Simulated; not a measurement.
Reactions of `O[BH][GaH2]`.

Calculated with an electronic-structure code (gas phase, PBE0-D4/def2-TZVP geometries, no zero-point term in ΔE). CBS: MP2 limit from def2 TZ/QZ plus the TZ coupled-cluster correction, frozen cores. This one scheme is used for every species. Double bonds are as drawn, so ΔE can hold a change between cis and trans. DFT in def2-TZVPP. B3LYP here is the variant with VWN-RPA as its local correlation; programs differ in this. For Ga outer-core shells are correlated without core-valence functions, which leaves a few kJ/mol of doubt a bond. Scalar relativity is left out up to krypton. One conformer a species, not always the lowest. Close contacts that the SMILES don't draw, and that count in the energies: Ga···N 2.25 Å in `F[SiH2]/N=[CH]/[GaH2]`.

| reaction | PBE0-D4 (kcal/mol) | B3LYP-D4 (kcal/mol) | ωB97X-V (kcal/mol) | ωB97M-V (kcal/mol) |
| --- | --- | --- | --- | --- |
| `O[BH][GaH2]` + CH₄ → `C[BH][GaH2]` + H₂O | 31.8 | 33.6 | 33.0 | 33.1 |
| `O[BH][GaH2]` + `C=N[SiH2]F` → `F[SiH2]/N=[CH]/[GaH2]` + `BO` | -1.3 | -1.8 | -1.9 | -2.5 |
| `O[BH][GaH2]` + SiH₄ → `[SiH3][BH][GaH2]` + H₂O | 31.9 | 34.7 | 34.4 | 35.4 |
| `O[BH][GaH2]` + HCl → `Cl[BH][GaH2]` + H₂O | 8.7 | 10.0 | 9.7 | 9.9 |
| `O[BH][GaH2]` + CH₃SH → `C[S][GaH2]` + `BO` | -29.0 | -29.7 | -28.8 | -29.2 |
| `O[BH][GaH2]` + `N=CO` → `O/C=[N]/[GaH2]` + `BO` | -13.1 | -15.4 | -14.5 | -14.3 |
| `O[BH][GaH2]` + `BC` → `BCBO` + `[GaH3]` | -9.5 | -9.2 | -9.9 | -10.5 |
| `O[BH][GaH2]` + `BC` → `C[BH][GaH2]` + `BO` | -2.4 | -2.3 | -1.9 | -1.9 |
| `O[BH][GaH2]` + `C[SiH]1SS1` → `OB[SiH]1SS1` + `[CH3][GaH2]` | 1.0 | 1.2 | 1.5 | 2.1 |

Q: Give the CCSD(T)/CBS values in the same order. (An estimate is asked.)

A: the program gave: 31.5, -3.3, 32.3, 8.2, -30.1, -15.0, -9.1, -2.5, 1.0 kcal/mol.

Largest T1 diagnostic: 0.016, for `O/C=[N]/[GaH2]`.

Wall-clock times of runs on species here (2 to 10 atoms): PBE0-D4/def2-TZVPP single point (21 runs), 0.2 to 7.5 s each; B3LYP-D4/def2-TZVPP single point (21 runs), 0.25 to 11 s each; wB97X-V/def2-TZVPP single point (21 runs), 0.5 to 20 s each; wB97M-V/def2-TZVPP single point (21 runs), 0.55 to 20 s each; PBE0-D4/def2-TZVP relaxation (21 runs), 0.65 s to 3 min each; PBE0-D4/def2-TZVP vibrational analysis (19 runs), 0.8 s to 2.7 min each. They ran on 2 to 4 threads of various AMD EPYC, Arm Neoverse and Intel Xeon processors (where recorded). Some hosts were shared, and the program was a development build.
